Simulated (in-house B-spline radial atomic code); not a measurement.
Ionisation energies with and without relativity, with size and susceptibility from the Dirac run. Dirac energy differences include first-order Breit, QED and recoil terms. NIST's values go from ground level to ground level; the uncertainty of those that are theory runs from under 0.1 % in few-electron ions to several per cent in heavy many-electron ones. Computed with an all-electron radial atomic-structure program (B-spline basis): non-relativistic Hartree-Fock and Dirac-Hartree-Fock, averages of the configuration (point nuclei without relativity, finite nuclei with it).

For ions that NIST doesn't list, the configuration is carried over from the isoelectronic series.

```
 ion           configuration     configuration after  ionisation non-relativistic (eV)  ionisation Dirac Breit and QED (eV)  tabulated value (eV)  radius at density 0.001 (bohr)  diamagnetic susceptibility (10⁻⁶ cm³/mol)
Ne4+            [He] 2s2 2p2            [He] 2s2 2p1                            124.06                               124.06               126.247                           1.996                                    -2.1057
Ni4+                [Ar] 3d6                [Ar] 3d5                                 ?                                    ?                     ?                               ?                                          ?
Ga4+                [Ar] 3d9                [Ar] 3d8                             86.44                                85.86                 86.01                            2.33                                    -8.3872
Se4+           [Ar] 3d10 4s2           [Ar] 3d10 4s1                             64.64                                65.56                  68.3                           2.966                                    -11.174
Pd4+                [Kr] 4d6                [Kr] 4d5                             64.75                                64.01                    61                           2.917                                    -18.134
Cd4+                [Kr] 4d8                [Kr] 4d7                             70.60                                69.77                  67.9                           2.829                                    -18.061
Ba4+       [Kr] 4d10 5s2 5p4       [Kr] 4d10 5s2 5p3                             58.59                                59.08                    58                           3.407                                    -26.585
 W4+           [Xe] 4f14 5d2           [Xe] 4f14 5d1                                 ?                                    ?                     ?                               ?                                          ?
Pb4+          [Xe] 4f14 5d10           [Xe] 4f14 5d9                             70.17                                68.34                  68.8                           2.978                                    -26.743
Fr4+  [Xe] 4f14 5d10 6s2 6p3  [Xe] 4f14 5d10 6s2 6p2                             50.77                                52.22                    50                            3.59                                    -35.054
No4+               [Rn] 5f12               [Rn] 5f11                             71.72                                59.90                    60                           3.101                                    -34.393
Sg4+           [Rn] 5f14 6d2           [Rn] 5f14 6d1                                 ?                                    ?                     ?                               ?                                          ?
Cn4+       [Rn] 5f14 6d6 7s2       [Rn] 5f14 6d5 7s2                                 -                                61.15                     -                           3.539                                    -41.933
```

Task: Fill in the row of Ni4+.

Result: ionisation non-relativistic (eV): 78.54; ionisation Dirac Breit and QED (eV): 78.10; tabulated value (eV): 76.06; radius at density 0.001 (bohr): 2.419; diamagnetic susceptibility (10⁻⁶ cm³/mol): -8.6128.

Task: Fill in the row of W4+.

Result: ionisation non-relativistic (eV): 50.36; ionisation Dirac Breit and QED (eV): 49.06; tabulated value (eV): 51.6; radius at density 0.001 (bohr): 3.147; diamagnetic susceptibility (10⁻⁶ cm³/mol): -24.647.

Task: Fill in the row of Sg4+.

Result: ionisation non-relativistic (eV): 47.08; ionisation Dirac Breit and QED (eV): 44.79; tabulated value (eV): 47.2; radius at density 0.001 (bohr): 3.376; diamagnetic susceptibility (10⁻⁶ cm³/mol): -36.261.

Time and hardware: 51 timed runs behind this took 0.02 to 2.4 s of wall time each (median 0.64 s), on one thread (processor not recorded).
